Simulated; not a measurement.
Species: Ru10+. Configuration: [Ar] 3d10 4s1 4p5 (not the ground configuration).

Method: scalar-relativistic Kohn-Sham, r2SCAN, spin-polarised, spherical densities, finite nucleus; open shells are filled with parallel spins first (spin-orbit coupling, left out, can overturn this in heavy ions); meta-GGA in the generalised Kohn-Sham scheme; Fermi nuclear charge, rms radius 4.4809 fm; computed with a radial shooting solver on a logarithmic mesh with Libxc functionals.

Energy parts (eV):
part                       energy
total                 -122450.118
kinetic                126661.269
electron-nucleus      -288771.527
Hartree                 43128.054
exchange-correlation    -3467.915

Orbitals (lengths in bohr, moments of r in powers of bohr; <r^-3> diverges for s and p1/2):
orbital	occ.	eigenvalue (eV)	<1/r>	<r^2>	<r^-3>
1s up	1	-22179.85	45.87	0.001510	-
1s down	1	-22179.16	45.87	0.001510	-
2s up	1	-3369.440	10.39	0.02497	-
2s down	1	-3369.180	10.39	0.02497	-
2p up	3	-3035.868	10.06	0.01968	3002
2p down	3	-3035.367	10.06	0.01968	3002
3s up	1	-754.9372	3.620	0.1834	-
3s down	1	-754.2927	3.619	0.1832	-
3p up	3	-644.1901	3.444	0.1864	521.6
3p down	3	-643.4215	3.444	0.1860	521.3
3d up	5	-466.9307	3.215	0.1731	70.30
3d down	5	-466.0792	3.217	0.1724	70.41
4s up	1	-250.7733	1.465	0.9906	-
4s down	0	-245.4456	1.458	1.000	-
4p up	3	-215.9914	1.365	1.110	104.7
4p down	2	-211.1187	1.355	1.126	103.1

The highest occupied level is 4p down at -211.12 eV. The configuration is held as typed, so some empty levels lie below it. The electron density at the nucleus is 1.123e+05 e/bohr^3 (large components only).

The run behind this took 0.12 s of wall time on one thread (processor not recorded).
